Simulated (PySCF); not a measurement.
CH$_{2}$NO, charge -1, singlet, at a GFN2-xTB geometry (a state made from the parent by changing its charge). Base run: PySCF with DF-HF/6-311++G**.

Input for PySCF:
```python
from pyscf import gto, scf
import numpy

mol = gto.M(
    atom='''
N     0.894618   -0.770007   -0.053852
C    -0.274141   -0.220657    0.049682
O    -0.643587    0.970864    0.008445
H     1.606458   -0.039875   -0.194280
H    -1.075245   -1.013047    0.205591
''',
    basis='6-311++g**',
    charge=-1,
    spin=0,
    verbose=4,
)
print('smallest overlap eigenvalue', numpy.linalg.eigvalsh(mol.intor('int1e_ovlp'))[0])

mf = scf.RHF(mol)
mf = mf.density_fit(auxbasis='def2-universal-jkfit')
mf.kernel()
mf.analyze()
```

Variants of this job, named by their change:

```tsv
change	ΔE vs base (mEh)	basis functions	orbitals kept	SCF cycles	outcome
base	0.000	80	80	11	converged
remove_linear_dep_ threshold = 1e-2	-	80	-	50	not converged
remove_linear_dep_ threshold = 1e-3	0.000	80	80	11	converged
remove_linear_dep_ threshold = 1e-4	0.000	80	80	11	converged
remove_linear_dep_ threshold = 1e-8	0.000	80	80	11	converged
remove_linear_dep_ threshold = 1e-6	0.000	80	80	11	converged
cart = on	-0.267	83	83	11	converged
remove_linear_dep_ threshold = 1e-5	0.000	80	80	11	converged
uncontracted = on (with basis='unc-6-311++g**')	-1.498	123	123	11	converged
```
